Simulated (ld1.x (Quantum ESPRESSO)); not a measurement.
**PBE TM dataset for Ni (Z = 28), scalar-relativistic all-electron reference.**

The input file (ld1.x (Quantum ESPRESSO) 7.5):

```
&input
   title='Ni', zed=28., rel=1, dft='PBE', iswitch=3,
   config='[Ar] 3d8 4s2 4p0',
   nld=3, rlderiv=1.40, eminld=-10.0, emaxld=5.0, deld=0.04
 /
 &inputp
   pseudotype=2, tm=.true., lloc=0,
   nlcc=.true.,
   file_pseudopw='Ni.UPF', file_wfcaegen='ae.wfc', file_wfcncgen='nc.wfc', file_beta='beta', file_chi='chi'
 /
3
3P  2  1   6.00   0.00  1.30  1.30  0.0
3D  3  2   8.00   0.00  0.95  0.95  0.0
3S  1  0   2.00   0.00  0.90  0.90  0.0
 &test
   configts(1)='3s2 3p6 3d8 4s2 4p0'
 /
```

Command:

```bash
ld1.x < Ni.in > Ni.out
```

The program printed (shortened: banner, matrices, multipoles, cross overlaps and the repeated all-electron block are left out):

```
Program LD1 v.7.5
     --------------------------- All-electron run ----------------------------

     Ni
     scalar relativistic calculation

     atomic number is 28.00
     dft =PBE   lsd =0 sic =0 latt =0  beta=0.20 tr2=1.0E-14
     Exchange-correlation= PBE
                           (   1   4   3   4   0   0   0)
     mesh =1195 r(mesh) =  98.77016 a.u. xmin = -7.00 dx = 0.01250
     1 Ry =  13.60569312 eV, c = 137.03599908

     n l     nl                  e(Ry)          e(Ha)          e(eV)
     1 0     1S 1( 2.00)      -603.5861      -301.7930     -8212.2067
     2 0     2S 1( 2.00)       -72.1633       -36.0817      -981.8319
     2 1     2P 1( 6.00)       -62.0831       -31.0415      -844.6830
     3 0     3S 1( 2.00)        -8.1627        -4.0813      -111.0590
     3 1     3P 1( 6.00)        -5.2469        -2.6235       -71.3877
     3 2     3D 1( 8.00)        -0.6522        -0.3261        -8.8739
     4 0     4S 1( 2.00)        -0.4147        -0.2074        -5.6426
     4 1     4P 1( 0.00)        -0.0900        -0.0450        -1.2251

     final scf error:  5.7E-15 reached in  36 iterations

     Etot =   -3041.077413 Ry,   -1520.538706 Ha,  -41375.966038 eV

     Ekin =    3083.311555 Ry,    1541.655777 Ha,   41950.590818 eV
     Encl =   -7298.922555 Ry,   -3649.461277 Ha,  -99306.900411 eV
     Eh   =    1300.991314 Ry,     650.495657 Ha,   17700.888570 eV
     Exc  =    -126.457726 Ry,     -63.228863 Ha,   -1720.545015 eV

     normalization and overlap integrals

     s(1S/1S) =  1.000000  <r> =   0.0541  <r2> =    0.0039  r(max) =   0.0353
     s(2S/2S) =  1.000000  <r> =   0.2449  <r2> =    0.0708  r(max) =   0.2055
     s(2P/2P) =  1.000000  <r> =   0.2153  <r2> =    0.0569  r(max) =   0.1641
     s(3S/3S) =  1.000000  <r> =   0.7400  <r2> =    0.6327  r(max) =   0.6410
     s(3P/3P) =  1.000000  <r> =   0.7785  <r2> =    0.7159  r(max) =   0.6491
     s(3D/3D) =  1.000000  <r> =   1.0109  <r2> =    1.3884  r(max) =   0.6331
     s(4S/4S) =  1.000000  <r> =   2.8073  <r2> =    9.2343  r(max) =   2.2374
     s(4P/4P) =  1.000000  <r> =   4.3854  <r2> =   23.4935  r(max) =   3.1750

     ------------------------ End of All-electron run ------------------------

     --------------------- Generating NC pseudopotential ---------------------

      Generating local pot.: lloc=0, matching radius rcloc =   0.9000

      Computing core charge for nlcc:

       r > 0.35 : true rho core
       r < 0.35 : rho core = a sin(br)/r    a=  64.55  b=   7.53

      Integrated core pseudo-charge :   6.07

      Wfc   3P  rcut= 1.307  Using Troullier-Martins method

      Wfc   3D  rcut= 0.944  Using Troullier-Martins method

     ------------------- End of pseudopotential generation -------------------

     Computing logarithmic derivative in   1.40013
     Computing logarithmic derivative in   1.40013
     Computing the partial wave expansion
       no projector for channel:   0
     R is outside the sphere for l=    1 j= 0.00
     R is outside the sphere for l=    2 j= 0.00

     ---------------------- Testing the pseudopotential ----------------------

     Ni
     scalar relativistic calculation

     atomic number is 28.00   valence charge is 18.00
     dft =PBE   lsd =0 sic =0 latt =0  beta=0.20 tr2=1.0E-14
     mesh =1195 r(mesh) =  98.77016 xmin = -7.00 dx = 0.01250

     n l     nl             e AE (Ry)        e PS (Ry)    De AE-PS (Ry)
     1 0     3S   1( 2.00)       -8.16269       -8.16279        0.00010
     2 1     3P   1( 6.00)       -5.24690       -5.24691        0.00000
     3 2     3D   1( 8.00)       -0.65222       -0.65221       -0.00001
     2 0     4S   1( 2.00)       -0.41473       -0.42734        0.01261  !
     3 1     4P   1( 0.00)       -0.09004       -0.09124        0.00120

     eps = 8.3E-15  iter = 20

     Etot =   -3041.077413 Ry,   -1520.538706 Ha,  -41375.966038 eV
     Etotps =  -357.181730 Ry,    -178.590865 Ha,   -4859.705002 eV

     Ekin =     196.106877 Ry,      98.053439 Ha,    2668.169993 eV
     Encl =    -718.682680 Ry,    -359.341340 Ha,   -9778.176002 eV
     Ehrt =     295.399836 Ry,     147.699918 Ha,    4019.119514 eV
     Ecxc =     -53.347944 Ry,     -26.673972 Ha,    -725.835758 eV
     (Ecc =     -16.997125 Ry,      -8.498563 Ha,    -231.257668 eV)
     Epseu=     -76.657818 Ry,     -38.328909 Ha,   -1042.982748 eV

     ---------------------- End of pseudopotential test ----------------------
```

ld1.x takes every shell without a wave as core, so the model core holds the 4s electrons as well and exchange and correlation see them twice. This cancels in the reference configuration, but the file is broken for other ones, and its errors say nothing about a proper core correction.

Generation and configuration tests took about 3.9 s on one core of a shared server CPU.

Transferability test of the new file with ld1.x, input:

```
&input
   title='Ni', zed=28., rel=1, dft='PBE', iswitch=2,
   config='[Ar] 3d8 4s2 4p0'
 /
 &test
   file_pseudo='Ni.UPF', nconf=8,
   configts(1)='3s2 3p6 3d8 4s2 4p0',
   configts(2)='3s2 3p6 3d8 4s1 4p0',
   configts(3)='3s2 3p6 3d8 4s0 4p0',
   configts(4)='3s2 3p6 3d7 4s0 4p0',
   configts(5)='3s2 3p6 3d9 4s0 4p0',
   configts(6)='3s2 3p6 3d8 4s0 4p1',
   configts(7)='3s2 3p6 3d8.5 4s1.5 4p0',
   configts(8)='3s2 3p6 3d6 4s0 4p0'
 /
```

```bash
ld1.x < Ni.test.in > Ni.test.out
```

Pseudopotential blocks of its output, shortened (energy terms left out; the distinct warnings before each block abridged to one line each):

```
     ---------------------- Testing the pseudopotential ----------------------

     n l     nl             e AE (Ry)        e PS (Ry)    De AE-PS (Ry)
     1 0     3S   1( 2.00)       -8.16269       -8.16279        0.00010
     2 1     3P   1( 6.00)       -5.24690       -5.24691        0.00000
     3 2     3D   1( 8.00)       -0.65222       -0.65221       -0.00001
     2 0     4S   1( 2.00)       -0.41473       -0.42734        0.01261  !
     3 1     4P   1( 0.00)       -0.09004       -0.09124        0.00120

     eps = 2.0E-15  iter = 21

     Etot =   -3041.077413 Ry,   -1520.538706 Ha,  -41375.966038 eV
     Etotps =  -357.181733 Ry,    -178.590866 Ha,   -4859.705048 eV

     ---------------------- End of pseudopotential test ----------------------

          ---------------------- Testing the pseudopotential ----------------------

     n l     nl             e AE (Ry)        e PS (Ry)    De AE-PS (Ry)
     1 0     3S   1( 2.00)       -8.83216       -8.85309        0.02093  !
     2 1     3P   1( 6.00)       -5.91742       -5.93791        0.02049  !
     3 2     3D   1( 8.00)       -1.31740       -1.33810        0.02070  !
     2 0     4S   1( 1.00)       -0.96899       -1.01170        0.04271  !
     3 1     4P   1( 0.00)       -0.55731       -0.58692        0.02962  !

     eps = 4.0E-16  iter = 16

     Etot =   -3040.392221 Ry,   -1520.196111 Ha,  -41366.643535 eV
     Etotps =  -356.469484 Ry,    -178.234742 Ha,   -4850.014403 eV
     dEtot_ae =       0.685191 Ry
     dEtot_ps =       0.712249 Ry,   Delta E=      -0.027058 Ry

     ---------------------- End of pseudopotential test ----------------------

          ---------------------- Testing the pseudopotential ----------------------

     n l     nl             e AE (Ry)        e PS (Ry)    De AE-PS (Ry)
     1 0     3S   1( 2.00)       -9.60968       -9.65115        0.04147  !
     2 1     3P   1( 6.00)       -6.69549       -6.73620        0.04070  !
     3 2     3D   1( 8.00)       -2.08483       -2.12685        0.04202  !
     2 0     4S   1( 0.00)       -1.59120       -1.66855        0.07735  !
     3 1     4P   1( 0.00)       -1.10409       -1.17308        0.06899  !

     eps = 1.0E-15  iter = 14

     Etot =   -3039.116953 Ry,   -1519.558476 Ha,  -41349.292622 eV
     Etotps =  -355.134349 Ry,    -177.567174 Ha,   -4831.848963 eV
     dEtot_ae =       1.960460 Ry
     dEtot_ps =       2.047384 Ry,   Delta E=      -0.086925 Ry

     ---------------------- End of pseudopotential test ----------------------

          ---------------------- Testing the pseudopotential ----------------------

     n l     nl             e AE (Ry)        e PS (Ry)    De AE-PS (Ry)
     1 0     3S   1( 2.00)      -11.06764      -11.11051        0.04287  !
     2 1     3P   1( 6.00)       -8.13681       -8.17895        0.04214  !
     3 2     3D   1( 7.00)       -3.45909       -3.50149        0.04240  !
     2 0     4S   1( 0.00)       -2.46040       -2.55840        0.09800  !
     3 1     4P   1( 0.00)       -1.87049       -1.95740        0.08691  !

     eps = 7.5E-15  iter = 15

     Etot =   -3036.363194 Ry,   -1518.181597 Ha,  -41311.825830 eV
     Etotps =  -352.337896 Ry,    -176.168948 Ha,   -4793.801293 eV
     dEtot_ae =       4.714218 Ry
     dEtot_ps =       4.843837 Ry,   Delta E=      -0.129618 Ry

     ---------------------- End of pseudopotential test ----------------------

          ---------------------- Testing the pseudopotential ----------------------

     n l     nl             e AE (Ry)        e PS (Ry)    De AE-PS (Ry)
     1 0     3S   1( 2.00)       -8.40299       -8.43920        0.03621  !
     2 1     3P   1( 6.00)       -5.49940       -5.53467        0.03527  !
     3 2     3D   1( 9.00)       -0.95276       -0.98895        0.03619  !
     2 0     4S   1( 0.00)       -0.84752       -0.90197        0.05445  !
     3 1     4P   1( 0.00)       -0.47532       -0.52037        0.04505  !

     eps = 2.6E-15  iter = 17

     Etot =   -3040.613026 Ry,   -1520.306513 Ha,  -41369.647736 eV
     Etotps =  -356.670245 Ry,    -178.335123 Ha,   -4852.745905 eV
     dEtot_ae =       0.464387 Ry
     dEtot_ps =       0.511488 Ry,   Delta E=      -0.047101 Ry

     ---------------------- End of pseudopotential test ----------------------

          BEWARE! Errors in PS-KS equations
     ---------------------- Testing the pseudopotential ----------------------

     n l     nl             e AE (Ry)        e PS (Ry)    De AE-PS (Ry)
     1 0     3S   1( 2.00)       -8.95416       -8.97648        0.02232  !
     2 1     3P   1( 6.00)       -6.03947       -6.06121        0.02174  !
     3 2     3D   1( 8.00)       -1.43468       -1.45663        0.02195  !
     2 0     4S   1( 0.00)       -1.04178       -1.08417        0.04239  !
     3 1     4P   1( 1.00)       -0.61777       -0.64330        0.02554  !

     eps = 6.9E-15  iter = 15

     Etot =   -3039.974426 Ry,   -1519.987213 Ha,  -41360.959135 eV
     Etotps =  -356.036486 Ry,    -178.018243 Ha,   -4844.123165 eV
     dEtot_ae =       1.102987 Ry
     dEtot_ps =       1.145247 Ry,   Delta E=      -0.042260 Ry

     ---------------------- End of pseudopotential test ----------------------

          ---------------------- Testing the pseudopotential ----------------------

     n l     nl             e AE (Ry)        e PS (Ry)    De AE-PS (Ry)
     1 0     3S   1( 2.00)       -7.96282       -7.96844        0.00563  !
     2 1     3P   1( 6.00)       -5.05242       -5.05774        0.00531  !
     3 2     3D   1( 8.50)       -0.48391       -0.48951        0.00560  !
     2 0     4S   1( 1.50)       -0.37029       -0.38626        0.01597  !
     3 1     4P   1( 0.00)       -0.07149       -0.07541        0.00392

     eps = 6.0E-15  iter = 15

     Etot =   -3041.164337 Ry,   -1520.582169 Ha,  -41377.148706 eV
     Etotps =  -357.262930 Ry,    -178.631465 Ha,   -4860.809794 eV
     dEtot_ae =      -0.086924 Ry
     dEtot_ps =      -0.081197 Ry,   Delta E=      -0.005727 Ry

     ---------------------- End of pseudopotential test ----------------------

          ---------------------- Testing the pseudopotential ----------------------

     n l     nl             e AE (Ry)        e PS (Ry)    De AE-PS (Ry)
     1 0     3S   1( 2.00)      -12.72141      -12.76448        0.04307  !
     2 1     3P   1( 6.00)       -9.77000       -9.81193        0.04193  !
     3 2     3D   1( 6.00)       -5.03277       -5.07191        0.03914  !
     2 0     4S   1( 0.00)       -3.43415       -3.55431        0.12016  !
     3 1     4P   1( 0.00)       -2.75178       -2.85383        0.10204  !

     eps = 5.9E-15  iter = 21

     Etot =   -3032.132874 Ry,   -1516.066437 Ha,  -41254.269391 eV
     Etotps =  -348.066217 Ry,    -174.033109 Ha,   -4735.682140 eV
     dEtot_ae =       8.944539 Ry
     dEtot_ps =       9.115516 Ry,   Delta E=      -0.170977 Ry

     ---------------------- End of pseudopotential test ----------------------
```
